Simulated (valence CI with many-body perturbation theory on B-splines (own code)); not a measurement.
E1 line list for Fm LXIX

Method: configuration interaction combined with many-body perturbation theory (CI+MBPT): four valence electrons over a frozen Dirac-Fock core [Ar] 3d10, radial functions for each j: 11 s, 11 p, 9 d, 7 f, 5 g, 2 h, 1 i, with the one-electron correlation potential Σ1, the two-electron term Σ2, the three-electron term Σ3, Breit, model QED; selected CI, second order for the rest (own B-spline code, finite nucleus).

The last digits are not significant, and no measured levels were compared; by estimate large intervals hold to a few tenths of a per cent, small ones and those within an open d or f shell to about a per cent.

Lines 51 to 100 of 246 in falling wavelength, among levels below 1574.8 eV, chosen from the strongest by gf and those to the six lowest levels. Wavelengths and rates use the calculated energies. Electric multipoles are in the length gauge, E1 and E2 with the static RPA response of the core. Weak lines are less certain than strong ones. Lines between different terms over intervals too small for the method are left out, as are lines whose strength nearly cancels. The highest levels of a list are the least certain.

Levels are named by their leading jj configuration (3d3/2^4 stands for four electrons in 3d with j = 3/2), which in mixed levels can hold well under half, so a name can repeat and another be missing. Letters in brackets count levels of one name in rising energy.

| λ vac (nm) | Upper | Lower | A (s⁻¹) | S (a.u.) |
| --- | --- | --- | --- | --- |
| 6.387 | (4s 4p1/2^2 4p3/2) J=1 | (4s^2 4p1/2 4p3/2) J=1 | 2.99e+10 | 1.15e-02 |
| 6.381 | (4s 4p1/2 4p3/2 4d3/2) J=2 [d] | (4s^2 4p3/2 4d3/2) J=3 | 7.22e+10 | 4.63e-02 |
| 5.971 | (4p1/2^2 4p3/2^2) J=2 | (4s 4p1/2 4p3/2^2) J=2 [a] | 3.80e+10 | 2.00e-02 |
| 5.432 | (4s 4p1/2^2 4d3/2) J=1 | (4s 4p1/2^2 4p3/2) J=1 | 5.60e+10 | 1.33e-02 |
| 5.388 | (4s 4p1/2 4p3/2 4d3/2) J=2 [a] | (4s 4p1/2 4p3/2^2) J=3 | 4.61e+10 | 1.78e-02 |
| 5.285 | (4s 4p1/2^2 4d3/2) J=2 | (4s 4p1/2^2 4p3/2) J=1 | 1.03e+10 | 3.75e-03 |
| 5.248 | (4s 4p1/2 4p3/2 4d3/2) J=2 [b] | (4s 4p1/2 4p3/2^2) J=2 [b] | 5.03e+10 | 1.80e-02 |
| 5.130 | (4s^2 4p1/2 4d3/2) J=2 | (4s^2 4p1/2 4p3/2) J=2 | 4.90e+10 | 1.63e-02 |
| 5.000 | (4s^2 4p1/2 4d3/2) J=2 | (4s^2 4p1/2 4p3/2) J=1 | 3.29e+09 | 1.02e-03 |
| 4.961 | (4s 4p1/2^2 4d3/2) J=1 | (4s 4p1/2^2 4p3/2) J=2 | 1.66e+10 | 2.99e-03 |
| 4.932 | (4s^2 4p3/2^2) J=2 | (4s^2 4p1/2 4d3/2) J=2 | 1.96e+07 | 5.80e-06 |
| 4.838 | (4s 4p1/2^2 4d3/2) J=2 | (4s 4p1/2^2 4p3/2) J=2 | 6.19e+10 | 1.73e-02 |
| 4.563 | (4s^2 4p1/2 4d3/2) J=1 | (4s^2 4p1/2 4p3/2) J=2 | 1.90e+07 | 2.68e-06 |
| 4.460 | (4s^2 4p1/2 4d3/2) J=1 | (4s^2 4p1/2 4p3/2) J=1 | 3.66e+10 | 4.81e-03 |
| 4.385 | (4s 4p1/2^2 4d5/2) J=3 | (4s^2 4p1/2 4d3/2) J=2 | 2.33e+08 | 6.79e-05 |
| 4.200 | (4s 4p1/2^2 4d5/2) J=2 | (4s^2 4p1/2 4d3/2) J=2 | 1.86e+09 | 3.41e-04 |
| 4.189 | (4s 4p1/2^2 4f7/2) J=3 | (4s 4p1/2^2 4d5/2) J=2 | 4.57e+11 | 1.16e-01 |
| 4.147 | (4s^2 4p1/2 4f7/2) J=3 | (4s^2 4p1/2 4d5/2) J=3 | 4.49e+10 | 1.11e-02 |
| 4.140 | (4s^2 4p1/2 4f7/2) J=4 | (4s^2 4p1/2 4d5/2) J=3 | 4.62e+11 | 1.46e-01 |
| 4.122 | (4s^2 4p1/2 4f7/2) J=3 | (4s^2 4p1/2 4d5/2) J=2 | 5.53e+11 | 1.34e-01 |
| 4.097 | (4s 4p1/2^2 4f7/2) J=4 | (4s 4p1/2^2 4d5/2) J=3 | 4.23e+11 | 1.29e-01 |
| 4.062 | (4s^2 4p3/2^2) J=2 | (4s 4p1/2^2 4p3/2) J=1 | 3.29e+08 | 5.43e-05 |
| 4.019 | (4s 4p1/2^2 4f7/2) J=3 | (4s 4p1/2^2 4d5/2) J=3 | 3.99e+10 | 8.96e-03 |
| 3.883 | (4s^2 4p3/2^2) J=0 | (4s 4p1/2^2 4p3/2) J=1 | 1.57e+09 | 4.55e-05 |
| 3.793 | (4s^2 4p3/2^2) J=2 | (4s 4p1/2^2 4p3/2) J=2 | 1.29e+09 | 1.73e-04 |
| 3.733 | (4s 4p1/2 4p3/2 4d5/2) J=1 [a] | (4s 4p1/2 4p3/2^2) J=1 [b] | 1.97e+11 | 1.52e-02 |
| 3.652 | (4s 4p1/2 4p3/2 4d5/2) J=2 [b] | (4s 4p1/2 4p3/2^2) J=2 [b] | 3.34e+11 | 4.01e-02 |
| 3.638 | (4s 4p1/2 4p3/2 4d5/2) J=2 [b] | (4s 4p1/2 4p3/2^2) J=1 [a] | 1.00e+11 | 1.19e-02 |
| 3.586 | (4s 4p1/2 4p3/2 4d5/2) J=1 [b] | (4s 4p1/2 4p3/2^2) J=1 [b] | 2.39e+11 | 1.63e-02 |
| 3.560 | (4s 4p1/2 4p3/2 4d5/2) J=1 [b] | (4s 4p1/2 4p3/2^2) J=2 [b] | 1.89e+11 | 1.26e-02 |
| 3.556 | (4s 4p1/2 4p3/2 4d5/2) J=1 [a] | (4s 4p1/2 4p3/2^2) J=0 | 3.82e+11 | 2.54e-02 |
| 3.553 | (4s 4p1/2 4p3/2 4d5/2) J=3 [a] | (4s 4p1/2 4p3/2^2) J=3 | 1.08e+11 | 1.67e-02 |
| 3.552 | (4s 4p1/2^2 4d5/2) J=2 | (4s 4p1/2^2 4p3/2) J=1 | 9.21e+11 | 1.02e-01 |
| 3.525 | (4s^2 4p3/2 4d5/2) J=2 | (4s^2 4p3/2^2) J=2 | 8.18e+11 | 8.84e-02 |
| 3.501 | (4s^2 4p1/2 4d5/2) J=2 | (4s^2 4p1/2 4p3/2) J=2 | 1.64e+11 | 1.74e-02 |
| 3.493 | (4s 4p1/2 4p3/2 4d5/2) J=1 [c] | (4s 4p1/2 4p3/2^2) J=1 [b] | 2.09e+11 | 1.32e-02 |
| 3.493 | (4s 4p1/2 4p3/2 4d5/2) J=2 [a] | (4s 4p1/2 4p3/2^2) J=2 [a] | 7.92e+11 | 8.33e-02 |
| 3.488 | (4s 4p1/2 4p3/2 4d5/2) J=3 [b] | (4s 4p1/2 4p3/2^2) J=3 | 7.48e+11 | 1.10e-01 |
| 3.486 | (4s 4p1/2 4p3/2 4d5/2) J=0 | (4s 4p1/2 4p3/2^2) J=1 [b] | 1.15e+12 | 2.41e-02 |
| 3.483 | (4s^2 4p1/2 4d5/2) J=3 | (4s^2 4p1/2 4p3/2) J=2 | 1.08e+12 | 1.57e-01 |
| 3.475 | (4s^2 4p1/2 4f5/2) J=2 | (4s^2 4p1/2 4d3/2) J=1 | 6.14e+11 | 6.35e-02 |
| 3.473 | (4s 4p1/2 4p3/2 4d5/2) J=2 [c] | (4s 4p1/2 4p3/2^2) J=1 [b] | 1.97e+11 | 2.04e-02 |
| 3.461 | (4s 4p1/2^2 4d5/2) J=3 | (4s 4p1/2^2 4p3/2) J=2 | 1.03e+12 | 1.47e-01 |
| 3.456 | (4s 4p1/2 4p3/2 4d5/2) J=1 [c] | (4s 4p1/2 4p3/2^2) J=1 [a] | 1.13e+12 | 6.88e-02 |
| 3.450 | (4s 4p1/2 4p3/2 4d5/2) J=4 [b] | (4s 4p1/2 4p3/2^2) J=3 | 7.17e+11 | 1.31e-01 |
| 3.449 | (4s 4p1/2 4p3/2 4d5/2) J=0 | (4s 4p1/2 4p3/2^2) J=1 [a] | 5.27e+11 | 1.07e-02 |
| 3.449 | (4s 4p1/2 4p3/2 4d5/2) J=2 [c] | (4s 4p1/2 4p3/2^2) J=2 [b] | 2.38e+11 | 2.41e-02 |
| 3.441 | (4s^2 4p3/2 4d5/2) J=1 | (4s^2 4p3/2^2) J=0 | 1.34e+12 | 8.08e-02 |
| 3.440 | (4s^2 4p1/2 4d5/2) J=2 | (4s^2 4p1/2 4p3/2) J=1 | 1.21e+12 | 1.21e-01 |
| 3.436 | (4s 4p1/2 4p3/2 4d5/2) J=2 [c] | (4s 4p1/2 4p3/2^2) J=1 [a] | 7.52e+11 | 7.53e-02 |

Run time: the run behind this took 3.5 min of wall time on one thread of Arm Neoverse V1. The host was shared, so the time is rough.
